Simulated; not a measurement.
[Fe(1,2-C2B9H11)2]2- (C4H22B18Fe²⁻). Charge -2, multiplicity 1. Geometry r2SCAN-D4/def2-SVP.

```xyz
45

Fe   -0.002    0.000    0.001
C    -1.895   -0.290   -0.640
B     0.503   -0.747   -1.891
B    -1.928   -0.268   -3.410
B    -0.812   -1.530   -2.837
B    -2.337   -1.250   -1.998
B    -1.308    1.298   -2.814
C    -0.860   -1.432   -1.134
B    -2.640    0.487   -1.965
B     0.210    1.010   -1.885
B    -1.324    1.268   -1.018
B    -0.169    0.041   -3.357
H    -2.538   -0.520    0.213
H     1.553   -1.346   -1.945
H    -2.562   -0.400   -4.435
H    -0.641   -2.610   -3.354
H    -3.195   -2.087   -1.861
H    -1.511    2.323   -3.434
H    -0.851   -2.381   -0.592
H    -3.786    0.858   -1.854
H     1.094    1.848   -1.971
H    -1.696    2.237   -0.395
H     0.477    0.130   -4.382
C     0.858    1.432    1.134
B     1.320   -1.269    1.019
B     1.932    0.268    3.407
B     2.639   -0.488    1.960
B     2.338    1.249    1.994
B     0.173   -0.040    3.361
C     1.891    0.289    0.637
B     0.815    1.531    2.838
B    -0.212   -1.009    1.890
B    -0.503    0.748    1.895
B     1.309   -1.298    2.814
H     0.848    2.380    0.592
H     1.688   -2.239    0.395
H     2.570    0.400    4.430
H     3.783   -0.861    1.845
H     3.196    2.086    1.853
H    -0.469   -0.127    4.388
H     2.531    0.518   -0.218
H     0.647    2.611    3.354
H    -1.095   -1.847    1.980
H    -1.552    1.349    1.954
H     1.513   -2.322    3.434
```

Single mean-field runs in def2-SVP, def2-TZVP are fitted with def2-universal-jkfit. A multiply charged anion in the gas phase is held together partly by the finite basis. Removing one electron lowers the energy by 0.21 eV at PBE0-D4/def2-TZVP, so it isn't bound. The restricted singlet is unstable towards broken spin symmetry in Hartree–Fock (as tested in another run); at HF/STO-3G, LDA (SPW92)/def2-TZVP, PBE-D4/def2-SVP, r2SCAN-D4/def2-TZVP and others this wasn't settled. At HF/STO-3G, LDA (SPW92)/def2-TZVP, PBE-D4/def2-SVP, r2SCAN-D4/def2-TZVP and others the highest occupied level of the charge -2 singlet lies above zero (up to 3.16 eV). Energy differences disagree on whether the electron is bound (positive means bound): -0.08 eV (vertical, against the charge -1 doublet, at LC-ωPBE (ω = 0.30 bohr⁻¹)/def2-SVP), but 0.07 eV at PBE-D4/def2-TZVP.

**Question.** Estimate the orbital energies around the gap (eV) with HF/STO-3G, LDA (SPW92)/def2-TZVP, PBE-D4/def2-SVP, r2SCAN-D4/def2-TZVP, PBE0-D4/def2-TZVP.

**Answer.** 
```json
{"orbital": "HOMO−13", "HF/STO-3G": "-3.64", "LDA (SPW92)/def2-TZVP": "-1.19", "PBE-D4/def2-SVP": "-0.92", "r2SCAN-D4/def2-TZVP": "-1.36", "PBE0-D4/def2-TZVP": "-2.31"}
{"orbital": "HOMO−12", "HF/STO-3G": "-3.24", "LDA (SPW92)/def2-TZVP": "-1.15", "PBE-D4/def2-SVP": "-0.83", "r2SCAN-D4/def2-TZVP": "-1.22", "PBE0-D4/def2-TZVP": "-2.16"}
{"orbital": "HOMO−11", "HF/STO-3G": "-3.19", "LDA (SPW92)/def2-TZVP": "-1.06", "PBE-D4/def2-SVP": "-0.72", "r2SCAN-D4/def2-TZVP": "-1.12", "PBE0-D4/def2-TZVP": "-2.08"}
{"orbital": "HOMO−10", "HF/STO-3G": "-2.86", "LDA (SPW92)/def2-TZVP": "-1.02", "PBE-D4/def2-SVP": "-0.72", "r2SCAN-D4/def2-TZVP": "-1.11", "PBE0-D4/def2-TZVP": "-2.06"}
{"orbital": "HOMO−9", "HF/STO-3G": "-2.75", "LDA (SPW92)/def2-TZVP": "-1.02", "PBE-D4/def2-SVP": "-0.70", "r2SCAN-D4/def2-TZVP": "-1.11", "PBE0-D4/def2-TZVP": "-2.02"}
{"orbital": "HOMO−8", "HF/STO-3G": "-2.68", "LDA (SPW92)/def2-TZVP": "-0.99", "PBE-D4/def2-SVP": "-0.70", "r2SCAN-D4/def2-TZVP": "-1.00", "PBE0-D4/def2-TZVP": "-1.89"}
{"orbital": "HOMO−7", "HF/STO-3G": "-2.24", "LDA (SPW92)/def2-TZVP": "-0.76", "PBE-D4/def2-SVP": "-0.45", "r2SCAN-D4/def2-TZVP": "-0.78", "PBE0-D4/def2-TZVP": "-1.59"}
{"orbital": "HOMO−6", "HF/STO-3G": "-1.60", "LDA (SPW92)/def2-TZVP": "-0.54", "PBE-D4/def2-SVP": "-0.27", "r2SCAN-D4/def2-TZVP": "-0.64", "PBE0-D4/def2-TZVP": "-1.51"}
{"orbital": "HOMO−5", "HF/STO-3G": "-1.54", "LDA (SPW92)/def2-TZVP": "-0.52", "PBE-D4/def2-SVP": "-0.23", "r2SCAN-D4/def2-TZVP": "-0.61", "PBE0-D4/def2-TZVP": "-1.50"}
{"orbital": "HOMO−4", "HF/STO-3G": "-1.25", "LDA (SPW92)/def2-TZVP": "-0.18", "PBE-D4/def2-SVP": "0.16", "r2SCAN-D4/def2-TZVP": "-0.16", "PBE0-D4/def2-TZVP": "-0.94"}
{"orbital": "HOMO−3", "HF/STO-3G": "-1.03", "LDA (SPW92)/def2-TZVP": "0.13", "PBE-D4/def2-SVP": "0.47", "r2SCAN-D4/def2-TZVP": "0.13", "PBE0-D4/def2-TZVP": "-0.67"}
{"orbital": "HOMO−2", "HF/STO-3G": "-0.61", "LDA (SPW92)/def2-TZVP": "1.61", "PBE-D4/def2-SVP": "1.87", "r2SCAN-D4/def2-TZVP": "1.39", "PBE0-D4/def2-TZVP": "-0.34"}
{"orbital": "HOMO−1", "HF/STO-3G": "1.83", "LDA (SPW92)/def2-TZVP": "1.79", "PBE-D4/def2-SVP": "2.16", "r2SCAN-D4/def2-TZVP": "1.90", "PBE0-D4/def2-TZVP": "0.47"}
{"orbital": "HOMO", "HF/STO-3G": "3.16", "LDA (SPW92)/def2-TZVP": "1.83", "PBE-D4/def2-SVP": "2.19", "r2SCAN-D4/def2-TZVP": "1.92", "PBE0-D4/def2-TZVP": "0.67"}
{"orbital": "LUMO", "HF/STO-3G": "14.89", "LDA (SPW92)/def2-TZVP": "4.04", "PBE-D4/def2-SVP": "4.47", "r2SCAN-D4/def2-TZVP": "4.54", "PBE0-D4/def2-TZVP": "5.57"}
{"orbital": "LUMO+1", "HF/STO-3G": "15.28", "LDA (SPW92)/def2-TZVP": "4.06", "PBE-D4/def2-SVP": "4.50", "r2SCAN-D4/def2-TZVP": "4.59", "PBE0-D4/def2-TZVP": "5.67"}
{"orbital": "LUMO+2", "HF/STO-3G": "16.02", "LDA (SPW92)/def2-TZVP": "4.95", "PBE-D4/def2-SVP": "5.65", "r2SCAN-D4/def2-TZVP": "5.62", "PBE0-D4/def2-TZVP": "5.70"}
{"orbital": "LUMO+3", "HF/STO-3G": "16.35", "LDA (SPW92)/def2-TZVP": "5.36", "PBE-D4/def2-SVP": "6.62", "r2SCAN-D4/def2-TZVP": "6.12", "PBE0-D4/def2-TZVP": "6.07"}
{"orbital": "LUMO+4", "HF/STO-3G": "16.66", "LDA (SPW92)/def2-TZVP": "5.89", "PBE-D4/def2-SVP": "6.68", "r2SCAN-D4/def2-TZVP": "6.52", "PBE0-D4/def2-TZVP": "6.59"}
{"orbital": "LUMO+5", "HF/STO-3G": "17.07", "LDA (SPW92)/def2-TZVP": "5.89", "PBE-D4/def2-SVP": "6.93", "r2SCAN-D4/def2-TZVP": "6.69", "PBE0-D4/def2-TZVP": "6.61"}
```

Time and hardware: 5 timed runs behind this (inputs of 45 atoms) took 4.5 to 13 s of wall time each (median 8.6 s), on one NVIDIA H100 GPU, with 2 threads of AMD EPYC 7R13. Among them: PBE-D4/def2-SVP single point, 4.5 s; r2SCAN-D4/def2-TZVP single point, 12 s; PBE0-D4/def2-TZVP single point, 13 s. Launch command: `dft run in.yaml --threads 2 --pin off --events-out ev --progress --plain --max-ram 22528MiB --backend cuda --devices 0, --max-vram 18GiB`. The times give a sense of scale, and aren't a controlled comparison. The hosts and some GPUs were shared, and the program was a development build.
